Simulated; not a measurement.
CH₆BrGaSi, SMILES `C[SiH2][GaH][Br]` at its PBE0-D4/def2-TZVP geometry, where that method's forces vanish. Charge 0, multiplicity 1.

```xyz
10

C    -0.5503   -0.4204    1.3921
Si    0.8045   -0.4225    0.0997
Ga    0.1566    0.8294   -1.8505
Br   -1.9729    1.7340   -1.7085
H    -1.4644   -0.8619    0.9904
H    -0.2469   -0.9904    2.2729
H    -0.7834    0.6001    1.7022
H     2.0612    0.1737    0.6386
H     1.1334   -1.8126   -0.3303
H     0.8620    1.1706   -3.2066
```

What forces (eV/Å) does PBE-D4/def2-TZVPP give on these atoms? (Estimate.)

The program gave:
```
C1   0.025 -0.004 -0.014
Si2 -0.029  0.055 -0.086
Ga3  0.152 -0.084  0.028
Br4 -0.190  0.081  0.013
H5  -0.175 -0.081 -0.073
H6   0.053 -0.108  0.170
H7  -0.048  0.190  0.060
H8   0.134  0.058  0.047
H9   0.041 -0.138 -0.049
H10  0.037  0.031 -0.098
```

Wall times of runs on this molecule (10 atoms): PBE-D4/def2-TZVPP single point, 2.5 s; PBE0-D4/def2-TZVP vibrational analysis, 3.1 min. They ran on 4 threads of AMD EPYC 7B13. The hosts were shared with other jobs. The program was a development build.
